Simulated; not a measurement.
`C[N](C)[W]([CH3])(=[S])=[S]` + NH₃ → `[CH3][W]([NH2])(=[S])=[S]` + `CNC`  (ligand exchange at a W–N bond)

Isolated molecules relaxed with PBE0-D4/def2-TZVP; ΔE leaves out vibrations. CCSD(T)/CBS is the MP2 limit (def2-TZVPP, def2-QZVPP) plus CCSD(T) − MP2 in def2-TZVPP, frozen cores. This one scheme is used for every species. DFT in def2-TZVPP. B3LYP here is the variant with VWN-RPA as its local correlation; programs differ in this. Elements past krypton have def2 core potentials. For W outer-core shells are correlated without core-valence functions, which leaves a few kJ/mol of doubt a bond. One conformer a species, not always the lowest.

`C[N](C)[W]([CH3])(=[S])=[S]`:

Z-matrix (Å, degrees):
```
W
C 1 2.111
N 1 1.914 2 103.9
S 1 2.131 2 105.8 3 -119.4
C 1 2.980 2 103.7 3 -24.6
C 1 2.979 2 103.6 3 24.6
S 1 2.131 2 105.8 3 119.4
H 2 1.093 1 110.0 3 -179.9
H 2 1.094 1 110.0 3 -60.2
H 2 1.094 1 110.0 3 60.3
H 5 1.096 1 121.2 2 171.8
H 5 1.088 1 78.7 2 -83.0
H 5 1.096 1 124.6 2 22.3
H 6 1.096 1 124.6 2 -22.6
H 6 1.096 1 121.2 2 -172.2
H 6 1.088 1 78.7 2 82.6
```

NH₃:

Z-matrix (Å, degrees):
```
N
H 1 1.013
H 1 1.013 2 107.1
H 1 1.013 2 107.1 3 -114.5
```

`[CH3][W]([NH2])(=[S])=[S]`:

Z-matrix (Å, degrees):
```
C
W 1 2.106
H 1 1.094 2 109.8
H 1 1.093 2 110.1 3 119.8
H 1 1.094 2 109.8 3 -120.4
N 2 1.918 1 106.4 3 60.2
S 2 2.125 1 105.6 3 179.6
S 2 2.125 1 105.6 3 -59.2
H 6 1.011 2 123.5 1 97.5
H 6 1.011 2 123.5 1 -97.4
```

`CNC`:

```xyz
10

C    -0.477    0.278    1.075
N     0.525    0.476    0.053
C     0.437   -0.497   -1.011
H    -0.406    1.069    1.824
H    -0.296   -0.674    1.582
H    -1.512    0.256    0.691
H     0.446    1.409   -0.329
H     0.666   -1.491   -0.615
H     1.175   -0.272   -1.784
H    -0.558   -0.554   -1.487
```

```tsv
level	ΔE (kJ/mol)	difference from CCSD(T)/CBS
LDA (SPW92)	21.4	-7.2
revPBE-D4	25.9	-2.7
r2SCAN-D4	21.3	-7.3
B3LYP-D4	22.4	-6.2
r2SCAN0-D4	18.6	-10.0
BHLYP-D4	19.2	-9.4
ωB97X-V	16.6	-12.0
ωB97M-V	17.3	-11.3
B2PLYP	20.9	-7.7
PBE	14.0	-14.6
revPBE	10.0	-18.6
HF/def2-SVP	-3.6	-32.2
CCSD(T)/def2-SVP	28.9	0.3
HF/def2-TZVPP	-3.3	-31.9
CCSD/def2-TZVPP	23.8	-4.8
HF/CBS(def2)	-2.9	-31.5
CCSD(T)/CBS	28.6	0
```

Question: What do rigid-rotor, harmonic-oscillator terms from PBE0-D4/def2-TZVP frequencies (298.15 K, 1 bar) make of the CCSD(T)/CBS value? (Estimate.)

Answer: The calculation gave: ΔZPE = +3.7 kJ/mol, ΔH = +28.2 kJ/mol, ΔS = 14 J/(mol·K), ΔG = +24.0 kJ/mol.

Largest T1 diagnostic among the species: 0.022, so the coupled-cluster value is less sure than usual.

In def2-TZVPP, CCSD(T) changes the Hartree–Fock value by +34.0 kJ/mol (the triples alone add +7.0 kJ/mol) and MP2 changes it by +46.3 kJ/mol. The D4 term adds +14.4 kJ/mol with B3LYP and +8.6 kJ/mol with PBE0; it sums over pairs of atoms, weighted by their polarisabilities, and B3LYP, whose exchange is more repulsive, gets the larger term. Leaving LDA and LC-ωPBE aside and taking each functional with its dispersion term where it has one, the values spread over 9.4 kJ/mol, from ωB97X-V to revPBE-D4. LDA lies +7.4 kJ/mol from PBE without D4.

CCSD(T)/CBS has its own doubt, a few kJ/mol and more with outer-core shells, so smaller differences from it don't rank the levels.

Wall-clock times of runs on species here (4 to 16 atoms): revPBE-D4/def2-TZVPP single point (4 runs), 0.56 to 3.4 s each on 2 to 4 threads, plus one NVIDIA H100 GPU for one of the runs; BHLYP-D4/def2-TZVPP single point (4 runs), 0.97 to 5.5 s each on 2 to 4 threads, plus one NVIDIA H100 GPU for one of the runs; r2SCAN0-D4/def2-TZVPP single point (4 runs), 0.86 to 8.5 s each on 2 to 4 threads, plus one NVIDIA H100 GPU for one of the runs; B97M-V/def2-TZVPP single point (4 runs), 1.2 to 14 s each on 2 to 4 threads, plus one NVIDIA H100 GPU for one of the runs; MP2/def2-QZVPP single point (3 runs), 7.5 to 28 s each on 2 to 4 threads, plus one NVIDIA H100 GPU for one of the runs; PBE0-D4/def2-TZVP vibrational analysis (4 runs), 7.5 s to 3.3 min each on 2 to 4 threads, plus one NVIDIA H100 GPU for one of the runs. They ran on AMD EPYC 7R13 or Arm Neoverse V1 (where recorded). Some hosts and some GPUs were shared, and the program was a development build.
